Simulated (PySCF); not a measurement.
PySCF input file for Al(F)(Br)(OMe) (CH3AlBrFO), SMILES C[O][Al]([F])[Br], PBE/def2-TZVP. Coordinates come from a B3LYP-D3(BJ)/def2-SVP optimisation. One conformer was computed; it need not be the lowest.

```python
import numpy as np
from pyscf import gto, scf, dft, lo
from pyscf.data import radii
from pyscf.prop.polarizability import rks as pol

mol = gto.M(
    atom='''
    Al    0.67923046    0.51654898   -0.00000000
    F     2.33290445    0.50558689    0.00000000
    Br   -0.42930651   -1.43146085    0.00000000
    O    -0.11275216    1.99378267    0.00000000
    C    -1.42247732    2.49223591    0.00000000
    H    -1.59045520    3.12133751   -0.89139949
    H    -1.59045521    3.12133751    0.89139950
    H    -2.18261682    1.68935926   -0.00000000
    ''',
    basis='def2-TZVP',
    charge=0,
    spin=0,
    symmetry=True,
    max_memory=1600,
    verbose=4,
)
mf = dft.RKS(mol, xc='pbe').density_fit(auxbasis='def2-universal-jkfit')
mf.grids.level = 3
mf.conv_tol = 1e-10
mf.max_cycle = 100
mf.kernel()
mf.analyze()

# [left out here: the lines that compute and print the populations, bond orders and multipoles]
```

Output:

```
[...]
MO #125 (A' #84), energy= 2.06803990402202 occ= 0
MO #126 (A' #85), energy= 2.16617317743505 occ= 0
MO #127 (A' #86), energy= 2.16977199735888 occ= 0
MO #128 (A' #87), energy= 2.21542155409183 occ= 0
MO #129 (A" #42), energy= 2.21677168448206 occ= 0
MO #130 (A' #88), energy= 2.25388623981703 occ= 0
MO #131 (A" #43), energy= 2.26893359362243 occ= 0
MO #132 (A' #89), energy= 2.33982973245201 occ= 0
MO #133 (A" #44), energy= 2.38466894281393 occ= 0
MO #134 (A" #45), energy= 2.45687334422078 occ= 0
MO #135 (A' #90), energy= 2.46055150515249 occ= 0
MO #136 (A' #91), energy= 2.48709547403742 occ= 0
MO #137 (A' #92), energy= 2.53144054869197 occ= 0
MO #138 (A' #93), energy= 2.55146134548323 occ= 0
MO #139 (A' #94), energy= 2.70636777691929 occ= 0
MO #140 (A" #46), energy= 2.71538035621448 occ= 0
MO #141 (A' #95), energy= 2.88320579265172 occ= 0
MO #142 (A" #47), energy= 2.96644498224019 occ= 0
MO #143 (A' #96), energy= 3.03317982338265 occ= 0
MO #144 (A' #97), energy= 3.09403777874345 occ= 0
MO #145 (A" #48), energy= 3.16964745766001 occ= 0
MO #146 (A" #49), energy= 3.19469355785774 occ= 0
MO #147 (A' #98), energy= 3.24837791831462 occ= 0
MO #148 (A" #50), energy= 3.28667847629994 occ= 0
MO #149 (A' #99), energy= 3.36160374849785 occ= 0
MO #150 (A' #100), energy= 3.41342031077792 occ= 0
MO #151 (A' #101), energy= 3.44361747471871 occ= 0
MO #152 (A" #51), energy= 3.46026599871404 occ= 0
MO #153 (A' #102), energy= 3.51353535937253 occ= 0
MO #154 (A' #103), energy= 3.55246958913648 occ= 0
MO #155 (A' #104), energy= 3.87446302899278 occ= 0
MO #156 (A" #52), energy= 3.89023799769306 occ= 0
MO #157 (A' #105), energy= 3.9076365418603 occ= 0
MO #158 (A" #53), energy= 3.95568592194423 occ= 0
MO #159 (A' #106), energy= 4.02101295090951 occ= 0
MO #160 (A' #107), energy= 4.06842830224907 occ= 0
MO #161 (A" #54), energy= 4.07340004532488 occ= 0
MO #162 (A' #108), energy= 4.10462195477387 occ= 0
MO #163 (A' #109), energy= 4.21632190705984 occ= 0
MO #164 (A' #110), energy= 4.38469681251168 occ= 0
MO #165 (A" #55), energy= 5.0256568667106 occ= 0
MO #166 (A' #111), energy= 5.03697280794875 occ= 0
MO #167 (A' #112), energy= 5.21979130977395 occ= 0
MO #168 (A" #56), energy= 5.22608036689764 occ= 0
MO #169 (A" #57), energy= 5.6446630506025 occ= 0
MO #170 (A' #113), energy= 5.71266515390939 occ= 0
MO #171 (A' #114), energy= 5.94105649481077 occ= 0
MO #172 (A" #58), energy= 6.3082186154462 occ= 0
MO #173 (A' #115), energy= 6.40568584008223 occ= 0
MO #174 (A" #59), energy= 6.64294747369345 occ= 0
MO #175 (A' #116), energy= 6.72832706467566 occ= 0
MO #176 (A' #117), energy= 6.73014278224495 occ= 0
MO #177 (A" #60), energy= 6.73424503815943 occ= 0
MO #178 (A' #118), energy= 6.7468530132329 occ= 0
MO #179 (A' #119), energy= 6.74734983912357 occ= 0
MO #180 (A" #61), energy= 6.74844616646672 occ= 0
MO #181 (A" #62), energy= 6.7502880033297 occ= 0
MO #182 (A' #120), energy= 6.78178262644257 occ= 0
MO #183 (A' #121), energy= 7.00130795258423 occ= 0
MO #184 (A' #122), energy= 7.26463242453332 occ= 0
MO #185 (A' #123), energy= 7.68285138107769 occ= 0
MO #186 (A" #63), energy= 8.16792412357579 occ= 0
MO #187 (A' #124), energy= 8.20820302898768 occ= 0
MO #188 (A" #64), energy= 8.35439257663999 occ= 0
MO #189 (A' #125), energy= 8.46338411807382 occ= 0
MO #190 (A' #126), energy= 8.51843277815124 occ= 0
MO #191 (A" #65), energy= 8.99392869153836 occ= 0
MO #192 (A' #127), energy= 9.44030034104595 occ= 0
MO #193 (A' #128), energy= 9.59921788574079 occ= 0
MO #194 (A' #129), energy= 22.0600092795211 occ= 0
MO #195 (A' #130), energy= 43.3824585647073 occ= 0
MO #196 (A' #131), energy= 56.3633034703032 occ= 0
 ** Mulliken pop on meta-lowdin orthogonal AOs  **
 ** Mulliken pop  **
pop of  0 Al 1s           1.99996
pop of  0 Al 2s           1.99923
pop of  0 Al 3s           0.58636
pop of  0 Al 4s           0.00926
pop of  0 Al 5s           0.00025
pop of  0 Al 2px          1.99978
pop of  0 Al 2py          1.99974
pop of  0 Al 2pz          1.99971
pop of  0 Al 3px          0.37227
pop of  0 Al 3py          0.43701
pop of  0 Al 3pz          0.34471
pop of  0 Al 4px          0.01242
pop of  0 Al 4py          0.01231
pop of  0 Al 4pz          0.00320
pop of  0 Al 5px          0.00061
pop of  0 Al 5py          0.00104
pop of  0 Al 5pz          0.00037
pop of  0 Al 6px          0.00070
pop of  0 Al 6py          0.00060
pop of  0 Al 6pz          0.00009
pop of  0 Al 3dxy         0.01213
pop of  0 Al 3dyz         0.01354
pop of  0 Al 3dz^2        0.00227
pop of  0 Al 3dxz         0.01512
pop of  0 Al 3dx2-y2      0.00936
pop of  0 Al 4dxy         0.00336
pop of  0 Al 4dyz         0.00065
pop of  0 Al 4dz^2        0.00046
pop of  0 Al 4dxz         0.00069
pop of  0 Al 4dx2-y2      0.00356
pop of  0 Al 4f-3         0.00190
pop of  0 Al 4f-2         0.00031
pop of  0 Al 4f-1         0.00057
pop of  0 Al 4f+0         0.00121
pop of  0 Al 4f+1         0.00056
pop of  0 Al 4f+2         0.00029
pop of  0 Al 4f+3         0.00134
pop of  1 F 1s            1.99995
pop of  1 F 2s            1.83597
pop of  1 F 3s            0.00148
pop of  1 F 4s            0.00026
pop of  1 F 5s            0.00004
pop of  1 F 2px           1.84051
pop of  1 F 2py           1.91509
pop of  1 F 2pz           1.89600
pop of  1 F 3px           0.00075
pop of  1 F 3py           0.00149
pop of  1 F 3pz           0.00183
pop of  1 F 4px           0.00083
pop of  1 F 4py           0.00012
pop of  1 F 4pz           0.00008
pop of  1 F 3dxy          0.00145
pop of  1 F 3dyz          0.00001
pop of  1 F 3dz^2         0.00090
pop of  1 F 3dxz          0.00164
pop of  1 F 3dx2-y2       0.00292
pop of  1 F 4dxy          0.00023
pop of  1 F 4dyz          0.00000
pop of  1 F 4dz^2         0.00017
pop of  1 F 4dxz          0.00029
pop of  1 F 4dx2-y2       0.00058
pop of  1 F 4f-3          0.00004
pop of  1 F 4f-2          0.00000
pop of  1 F 4f-1          0.00000
pop of  1 F 4f+0          0.00001
pop of  1 F 4f+1          0.00003
pop of  1 F 4f+2          0.00003
pop of  1 F 4f+3          0.00006
pop of  2 Br 1s           1.99997
pop of  2 Br 2s           1.99923
pop of  2 Br 3s           1.99886
pop of  2 Br 4s           1.88587
pop of  2 Br 5s           0.00162
pop of  2 Br 6s           0.00186
pop of  2 Br 2px          1.99998
pop of  2 Br 2py          1.99998
pop of  2 Br 2pz          1.99998
pop of  2 Br 3px          1.99972
pop of  2 Br 3py          1.99969
pop of  2 Br 3pz          1.99973
pop of  2 Br 4px          1.82576
pop of  2 Br 4py          1.66361
pop of  2 Br 4pz          1.87753
pop of  2 Br 5px          0.00075
pop of  2 Br 5py          0.00100
pop of  2 Br 5pz          0.00093
pop of  2 Br 6px          0.00045
pop of  2 Br 6py          0.00074
pop of  2 Br 6pz          0.00022
pop of  2 Br 3dxy         1.99986
pop of  2 Br 3dyz         1.99987
pop of  2 Br 3dz^2        1.99988
pop of  2 Br 3dxz         1.99988
pop of  2 Br 3dx2-y2      1.99986
pop of  2 Br 4dxy         0.00629
pop of  2 Br 4dyz         0.00287
pop of  2 Br 4dz^2        0.00211
pop of  2 Br 4dxz         0.00095
pop of  2 Br 4dx2-y2      0.00411
pop of  2 Br 5dxy         0.00053
pop of  2 Br 5dyz         0.00044
pop of  2 Br 5dz^2        0.00017
pop of  2 Br 5dxz         0.00020
pop of  2 Br 5dx2-y2      0.00047
pop of  2 Br 6dxy         0.00004
pop of  2 Br 6dyz         0.00001
pop of  2 Br 6dz^2        0.00003
pop of  2 Br 6dxz         0.00001
pop of  2 Br 6dx2-y2      0.00003
pop of  2 Br 4f-3         0.00036
pop of  2 Br 4f-2         0.00022
pop of  2 Br 4f-1         0.00027
pop of  2 Br 4f+0         0.00014
pop of  2 Br 4f+1         0.00010
pop of  2 Br 4f+2         0.00008
pop of  2 Br 4f+3         0.00080
pop of  3 O 1s            1.99993
pop of  3 O 2s            1.59020
pop of  3 O 3s            0.00263
pop of  3 O 4s            0.00058
pop of  3 O 5s            0.00009
pop of  3 O 2px           1.46295
pop of  3 O 2py           1.71603
pop of  3 O 2pz           1.79745
pop of  3 O 3px           0.00258
pop of  3 O 3py           0.00408
pop of  3 O 3pz           0.00504
pop of  3 O 4px           0.00028
pop of  3 O 4py           0.00108
pop of  3 O 4pz           0.00031
pop of  3 O 3dxy          0.00163
pop of  3 O 3dyz          0.00131
pop of  3 O 3dz^2         0.00130
pop of  3 O 3dxz          0.00024
pop of  3 O 3dx2-y2       0.00232
pop of  3 O 4dxy          0.00019
pop of  3 O 4dyz          0.00026
pop of  3 O 4dz^2         0.00018
pop of  3 O 4dxz          0.00002
pop of  3 O 4dx2-y2       0.00028
pop of  3 O 4f-3          0.00030
pop of  3 O 4f-2          0.00014
pop of  3 O 4f-1          0.00012
pop of  3 O 4f+0          0.00014
pop of  3 O 4f+1          0.00016
pop of  3 O 4f+2          0.00000
pop of  3 O 4f+3          0.00031
pop of  4 C 1s            1.99985
pop of  4 C 2s            1.01474
pop of  4 C 3s            0.00305
pop of  4 C 4s            0.00125
pop of  4 C 5s            0.00010
pop of  4 C 2px           0.82757
pop of  4 C 2py           1.09728
pop of  4 C 2pz           1.14986
pop of  4 C 3px           0.00614
pop of  4 C 3py           0.00280
pop of  4 C 3pz           0.00276
pop of  4 C 4px           0.00063
pop of  4 C 4py           0.00048
pop of  4 C 4pz           0.00019
pop of  4 C 3dxy          0.00240
pop of  4 C 3dyz          0.00138
pop of  4 C 3dz^2         0.00136
pop of  4 C 3dxz          0.00217
pop of  4 C 3dx2-y2       0.00217
pop of  4 C 4dxy          0.00009
pop of  4 C 4dyz          0.00013
pop of  4 C 4dz^2         0.00016
pop of  4 C 4dxz          0.00000
pop of  4 C 4dx2-y2       0.00012
pop of  4 C 4f-3          0.00044
pop of  4 C 4f-2          0.00007
pop of  4 C 4f-1          0.00118
pop of  4 C 4f+0          0.00001
pop of  4 C 4f+1          0.00010
pop of  4 C 4f+2          0.00002
pop of  4 C 4f+3          0.00029
pop of  5 H 1s            0.87501
pop of  5 H 2s            0.00437
pop of  5 H 3s            0.00269
pop of  5 H 2px           0.00015
pop of  5 H 2py           0.00029
pop of  5 H 2pz           0.00051
pop of  6 H 1s            0.87501
pop of  6 H 2s            0.00437
pop of  6 H 3s            0.00269
pop of  6 H 2px           0.00015
pop of  6 H 2py           0.00029
pop of  6 H 2pz           0.00051
pop of  7 H 1s            0.88828
pop of  7 H 2s            0.00430
pop of  7 H 3s            0.00263
pop of  7 H 2px           0.00044
pop of  7 H 2py           0.00053
pop of  7 H 2pz           0.00010
 [note: PySCF takes these on meta-Lowdin orbitals]
 ** Mulliken atomic charges  **
charge of    0Al =      1.15305
charge of    1F =     -0.50277
charge of    2Br =     -0.27706
charge of    3O =     -0.59211
charge of    4C =     -0.11879
charge of    5H =      0.11698
charge of    6H =      0.11698
charge of    7H =      0.10372
Dipole moment(X, Y, Z, Debye): -1.83504,  0.81282,  0.00000
Mulliken charges [ 0.6082 -0.292  -0.2106 -0.2577 -0.2107  0.1223  0.1223  0.1181] spin [0. 0. 0. 0. 0. 0. 0. 0.]
lowdin charges [-0.3912  0.009   0.3111  0.1076 -0.3641  0.1101  0.1101  0.1075] spin [0. 0. 0. 0. 0. 0. 0. 0.]
meta_lowdin charges [ 1.153  -0.5028 -0.2771 -0.5921 -0.1188  0.117   0.117   0.1037] spin [0. 0. 0. 0. 0. 0. 0. 0.]
IAO charges [ 1.2339 -0.5413 -0.2785 -0.634  -0.2004  0.1452  0.1452  0.13  ] spin [0. 0. 0. 0. 0. 0. 0. 0.]
bond order Al1-F2: Mayer 1.167, Wiberg (Lowdin) 1.740
bond order Al1-Br3: Mayer 1.205, Wiberg (Lowdin) 2.012
bond order Al1-O4: Mayer 1.314, Wiberg (Lowdin) 1.623
bond order Al1-C5: Mayer 0.056, Wiberg (Lowdin) 0.206
bond order O4-C5: Mayer 0.964, Wiberg (Lowdin) 1.538
bond order C5-H6: Mayer 0.963, Wiberg (Lowdin) 0.938
bond order C5-H7: Mayer 0.963, Wiberg (Lowdin) 0.938
bond order C5-H8: Mayer 0.958, Wiberg (Lowdin) 0.931
dipole / D [-1.835   0.8128  0.    ] traceless quadrupole (Buckingham) / D A [[-5.1374 -4.7634 -0.    ]
 [-4.7634  0.1725  0.    ]
 [-0.      0.      4.9649]]
ESP charges [ 0.8628 -0.3796 -0.2251 -0.3198 -0.3055  0.1409  0.1409  0.0854]
Isotropic polarizability 58.7105735938
Polarizability anisotropy 19.4385295087
```

Self-consistency was reached.
